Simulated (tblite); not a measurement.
Species: C3H13NSi3.
SMILES with atom numbers: `[NH2:1][Si@@H:2]1[CH2:3][C@@H:4]([CH2:5][SiH3:6])[SiH2:7]1` (hydrogens: H8, H9 on N1; H10 on Si2; H11, H12 on C3; H13 on C4; H14, H15 on C5; H16, H17, H18 on Si6; H19, H20 on Si7)

Geometry (GFN2-xTB, Å), atoms numbered from 1 in this order:
```
atom  x, y, z in Å
N1     3.1357    0.9165    1.2615
Si2    2.2542   -0.0549    0.1340
C3     0.5546    0.5623   -0.5560
C4    -0.4278   -0.2284    0.3438
C5    -1.6597   -0.7419   -0.3934
Si6   -2.7342    0.6342   -1.1477
Si7    0.7712   -1.5543    1.0960
H8     2.6984    1.1803    2.1296
H9     3.6914    1.6838    0.9178
H10    3.2458   -0.2897   -0.9228
H11    0.3587    1.6349   -0.5370
H12    0.4301    0.2472   -1.5932
H13   -0.7721    0.4357    1.1453
H14   -1.3441   -1.4359   -1.1771
H15   -2.2683   -1.3263    0.3026
H16   -2.0657    1.2751   -2.2823
H17   -3.9990    0.0605   -1.6164
H18   -3.0115    1.6459   -0.1236
H19    0.5812   -2.8742    0.4793
H20    0.5559   -1.7600    2.5364
```

Level: GFN2-xTB in tblite, geometry and Hessian alike; calculated harmonic values, unscaled, isolated species. Against measured fundamentals such values can be off by several per cent, at times by over 20. Modes of hydrogen on silicon can be 10 to 20 % off. One conformer, not necessarily the lowest.

Harmonic wavenumbers (cm⁻¹): 45.7, 69.6, 109.3, 122.6, 149.7, 182.5, 195.4, 243.3, 342.3, 365.1, 387.1, 423.6, 498.4, 506.2, 508.8, 519.1, 537.5, 623.7, 643.9, 688.2, 710.0, 741.8, 750.7, 783.2, 795.9, 799.5, 808.0, 809.5, 824.9, 894.2, 971.5, 1053.3, 1108.1, 1131.2, 1209.6, 1230.6, 1266.6, 1321.7, 1484.6, 1496.5, 1526.2, 2166.0, 2184.5, 2190.5, 2240.9, 2242.3, 2255.1, 2901.3, 2937.0, 2955.8, 2965.2, 2983.1, 3462.5, 3500.6.

A = 2785, B = 710.2, C = 611.8 MHz; mass 147.036 u (most abundant isotopes); point group C1, symmetry number 1.

Question: What is the zero-point energy?

Answer: Half the sum of the wavenumbers: 31932 cm⁻¹ = 91.30 kcal/mol.

Question: Give the ideal-gas entropy at 298.15 K and 1 bar in the rigid-rotor, harmonic-oscillator model (classical rotation).

Answer: Translation 40.89, rotation 29.96, vibration 35.51: S = 106.4 cal/(mol K).

Question: And Cp and H(298.15 K) − H(0)?

Answer: Cp = 46.96 cal/(mol K), of which vibrations give 39.01 (their classical limit is 54 R = 107.3); H(298.15 K) − H(0) = 8.11 kcal/mol without the zero-point energy, 5.74 from vibrations.

Question: Which modes carry the vibrational entropy at 298.15 K?

Answer: 45.7 cm⁻¹: 5.00; 69.6 cm⁻¹: 4.16; 109.3 cm⁻¹: 3.28; 122.6 cm⁻¹: 3.06; 149.7 cm⁻¹: 2.68; 182.5 cm⁻¹: 2.30 cal/(mol K); the other 48 give 15.03 together.

Question: How do the functions run with temperature in this model?

Answer: 
```csv
T (K),S (cal/(mol K)),Cp (cal/(mol K)),H − H(0) (kcal/mol),G − H(0) (kcal/mol),ln q(vib)
150,81.5,27.2,2.58,-9.64,3.45
250,98.6,40.9,5.99,-18.67,6.62
400,121.7,57.7,13.46,-35.23,11.49
600,148.2,72.6,26.61,-62.30,17.80
900,180.5,86.6,50.67,-111.79,26.43
```

q(vib) and H(0) count from the zero-point level.

Hindered rotation and anharmonicity are outside this model. Other conformers, if any are populated, would add a mixing term that is left out. The structure is chiral; the term R ln 2 for an equal mix with its mirror image is left out.

Cost: the GFN2-xTB harmonic vibrations run behind this (20 atoms in its input) took 3.5 s (wall time) on one thread of Intel Xeon at 2.5 GHz, with a peak memory of 0.18 GiB. The host was shared, so the time is rough.
